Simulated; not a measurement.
`BCC[SiH2]C` + `Cl[SiH]1[SiH2][SiH2]1` → `BCC[SiH3]` + `C[Si]1(Cl)[SiH2][SiH2]1`  (redistribution)

Computed with an electronic-structure code on PBE0-D4/def2-TZVP structures; ΔE is electronic, products minus reactants. CCSD(T)/CBS adds triple-zeta CCSD(T) − MP2 to the extrapolated MP2 energy (def2 sets, frozen cores). Functionals use def2-TZVPP. B3LYP here is the variant with VWN-RPA as its local correlation; programs differ in this. Each species was taken in one conformer, which may not be the lowest.

CCSD(T)/CBS gives -0.09 eV.

Another level gave -0.10 eV. Which?
A. HF/def2-TZVPP
B. r2SCAN-D4/def2-TZVPP
C. MP2/def2-TZVPP
D. B3LYP/def2-TZVPP

B. r2SCAN-D4 -0.10, B3LYP -0.04, MP2/def2-TZVPP -0.14, HF/def2-TZVPP 0.01 eV.

Largest T1 diagnostic among the species: 0.014.

In def2-TZVPP, CCSD(T) changes the Hartree–Fock value by −0.11 eV (the triples alone add −0.03 eV) and MP2 changes it by −0.15 eV. The D4 term adds −0.04 eV with B3LYP and −0.02 eV with PBE0; it sums over pairs of atoms, weighted by their polarisabilities, and B3LYP, whose exchange is more repulsive, gets the larger term.

CCSD(T)/CBS has its own doubt, a few kJ/mol and more with outer-core shells, so smaller differences from it don't rank the levels.

Wall times of runs on species here (9 to 16 atoms): PBE0-D4/def2-TZVPP single point (4 runs), 2.2 to 4.7 s each on 2 to 4 threads; PBE0-D4/def2-TZVP vibrational analysis, 2.7 min on 2 threads. They ran on AMD EPYC 9R45 or Arm Neoverse V2. The hosts were shared with other jobs. The program was a development build.
